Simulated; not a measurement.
Neutral argon, configuration [Ar]. Method: non-relativistic Kohn-Sham, PBEsol, spin-polarised, spherical densities, point nucleus; computed with a radial shooting solver on a logarithmic mesh with Libxc functionals.

Local quantities along the radius. ELF = 1/(1 + alpha^2) is the electron localisation function; alpha = (tau - tau_W)/tau_unif compares the Pauli kinetic energy density with that of the uniform gas (summed over spins); s = |grad rho|/(2 (3 pi^2)^(1/3) rho^(4/3)) is the reduced gradient.

r (bohr)    ELF    alpha       s
0.00403   1.000  0.01179  0.3902
0.005123  1.000  0.01243  0.3953
0.006512  1.000  0.01329  0.4018
0.008345  1.000  0.01453  0.4105
0.01061   1.000  0.01623  0.4214
0.01349   1.000  0.01868  0.4357
0.01728   0.999  0.02251  0.4551
0.02197   0.999  0.02836  0.4799
0.02793   0.999  0.03807  0.5129
0.03579   0.997  0.05614  0.5586
0.0455    0.992  0.09043  0.6176
0.05784   0.974   0.1638  0.6934
0.07412   0.894   0.3434  0.7830
0.09423   0.637   0.7541  0.8408
0.1198    0.320    1.457  0.7625
0.1535    0.252    1.724  0.4907
0.1951    0.444    1.119  0.3052
0.2481    0.721   0.6223  0.3272
0.3179    0.845   0.4282  0.4668
0.4041    0.844   0.4299  0.6777
0.5179    0.612   0.7963  0.9736
0.6583    0.145    2.426   1.018
0.8369    0.161    2.280  0.3754
1.072     0.695   0.6623  0.2794
1.363     0.871   0.3851  0.4939
1.733     0.859   0.4058  0.7692
2.221     0.749   0.5793   1.184
2.823     0.493    1.014   1.887
3.589     0.176    2.163   3.258
4.6       0.028    5.928   6.507
5.847     0.002    21.16   15.15

On this mesh the ELF has minima near r = 0.14, 0.74 bohr, which separate the shells, and maxima near 0.36 (0.86), 1.5 (0.88).

The calculation behind this took 0.13 s on one thread of Arm Neoverse N1. The host was shared, so the time is rough.
